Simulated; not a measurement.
Species: the molybdenum ion Mo+. Configuration: [Kr] 4d5.

Method: Dirac Kohn-Sham, PBE, spin-unpolarised, spherical densities, finite nucleus; open shells are shared between the two j in proportion to 2j + 1; Fermi nuclear charge, rms radius 4.4091 fm; computed with a radial shooting solver on a logarithmic mesh with Libxc functionals.

Energy parts (hartree):
total: -4048.89177
kinetic: 4198.25105
electron-nucleus: -9772.52471
Hartree: 1648.93559
exchange-correlation: -123.55369

Orbitals (lengths in bohr, moments of r in powers of bohr; <r^-3> diverges for s and p1/2; r(max) is where P^2 peaks; r(90%) holds 90 % of the orbital's charge):
| orbital | occ. | eigenvalue (hartree) | r(max) | <r^2> | <r^-3> | r(90%) | small-component weight |
|---|---|---|---|---|---|---|---|
| 1s1/2 | 2 | -728.3446 | 0.02287 | 0.001669 | - | 0.0630 | 2.35e-02 |
| 2s1/2 | 2 | -103.0565 | 0.1297 | 0.02779 | - | 0.237 | 4.81e-03 |
| 2p1/2 | 2 | -94.82613 | 0.1009 | 0.02099 | - | 0.214 | 4.82e-03 |
| 2p3/2 | 4 | -90.91001 | 0.1048 | 0.02235 | 2397 | 0.220 | 4.66e-03 |
| 3s1/2 | 2 | -17.74691 | 0.3838 | 0.2106 | - | 0.634 | 1.28e-03 |
| 3p1/2 | 2 | -14.61475 | 0.3710 | 0.2088 | - | 0.640 | 1.23e-03 |
| 3p3/2 | 4 | -13.97003 | 0.3803 | 0.2191 | 399.9 | 0.656 | 1.19e-03 |
| 3d3/2 | 4 | -8.43369 | 0.3211 | 0.2055 | 58.32 | 0.661 | 1.07e-03 |
| 3d5/2 | 6 | -8.31164 | 0.3238 | 0.2088 | 55.60 | 0.666 | 1.06e-03 |
| 4s1/2 | 2 | -2.61212 | 0.9900 | 1.394 | - | 1.62 | 2.87e-04 |
| 4p1/2 | 2 | -1.72590 | 1.056 | 1.703 | - | 1.81 | 2.40e-04 |
| 4p3/2 | 4 | -1.63498 | 1.081 | 1.792 | 56.43 | 1.86 | 2.30e-04 |
| 4d3/2 | 2 | -0.38748 | 1.374 | 4.335 | 3.916 | 3.06 | 1.12e-04 |
| 4d5/2 | 3 | -0.37957 | 1.387 | 4.443 | 3.690 | 3.10 | 1.09e-04 |

The highest occupied level is 4d5/2 at -10.329 eV. The electron density at the nucleus is 9.086e+04 e/bohr^3. The density falls to 0.001 e/bohr^3 at r = 4.01 bohr. For comparison, the ionisation energy in NIST's Atomic Spectra Database is 16.2 eV (semi-empirical). In exact Kohn-Sham theory the highest level is minus the ionisation energy, but local and semilocal functionals leave it too shallow, through self-interaction and a potential that decays too fast; potentials with the right tail come closer. Summed over all electrons, <r^2> = 39.34 bohr^2, which gives a Langevin (diamagnetic) susceptibility term of -31.2 x 10^-6 cm^3/mol.

Beside tabulated values, note that spin-unpolarised runs miss the spin-polarisation part of the exchange energy of open shells.

Cost: the calculation behind this took 0.15 s (wall time) on one thread (processor not recorded).
